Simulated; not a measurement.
Values are calculated unless marked as measured or tabulated.
Er, 68 electrons, occupied as [Xe] 4f12 6s2.

Level of theory: scalar-relativistic Kohn-Sham, OLYP, spin-polarised, spherical densities, point nucleus; open shells are filled with parallel spins first (spin-orbit coupling, left out, can overturn this in heavy ions) (a radial shooting solver on a logarithmic mesh with Libxc functionals).

Energy parts (eV):
part                      energy
total                 -356229.38
kinetic                386257.28
electron-nucleus      -874304.16
Hartree                139509.30
exchange-correlation    -7691.81

Orbitals (lengths in bohr, moments of r in powers of bohr; <r^-3> diverges for s and p1/2):
orbital,occ.,eigenvalue (eV),<r^4>,<r^2>,<r^-3>,<1/r>
1s up,1,-57371.60,8.642e-07,0.0005679,-,77.57
1s down,1,-57371.60,8.642e-07,0.0005679,-,77.57
2s up,1,-9643.863,0.0001343,0.008833,-,18.06
2s down,1,-9643.831,0.0001343,0.008832,-,18.06
2p up,3,-8530.077,0.0001021,0.007186,14320,16.67
2p down,3,-8530.054,0.0001021,0.007186,14320,16.67
3s up,1,-2161.863,0.005073,0.05802,-,6.659
3s down,1,-2160.925,0.005067,0.05799,-,6.661
3p up,3,-1823.108,0.005359,0.05841,3087,6.220
3p down,3,-1822.168,0.005352,0.05837,3089,6.223
3d up,5,-1399.757,0.004200,0.04869,410.0,5.898
3d down,5,-1399.041,0.004192,0.04865,410.4,5.900
4s up,1,-427.1611,0.1235,0.2913,-,2.813
4s down,1,-425.2476,0.1235,0.2913,-,2.812
4p up,3,-315.7244,0.1635,0.3304,697.4,2.573
4p down,3,-313.8401,0.1637,0.3305,696.7,2.572
4d up,5,-166.6306,0.2551,0.3949,77.78,2.273
4d down,5,-164.7621,0.2562,0.3954,77.65,2.272
4f up,7,-4.1403,3.215,0.9162,10.75,1.659
4f down,5,-2.4949,4.597,1.001,10.53,1.637
5s up,1,-52.4496,4.623,1.756,-,1.062
5s down,1,-51.5258,4.732,1.775,-,1.055
5p up,3,-26.7582,10.12,2.516,86.83,0.8791
5p down,3,-26.1274,10.47,2.555,84.76,0.8713
6s up,1,-3.5278,622.6,19.23,-,0.3073
6s down,1,-3.4900,637.5,19.47,-,0.3052

The highest occupied level is 4f down at -2.495 eV. Spin moment in Bohr magnetons: 2. Summed over all electrons, <r^2> = 76.40 bohr^2, which gives a Langevin (diamagnetic) susceptibility term of -60.5 x 10^-6 cm^3/mol. The density falls to 0.001 e/bohr^3 at r = 5.10 bohr.

Run time: the calculation behind this took 0.37 s of wall time on one thread (processor not recorded).
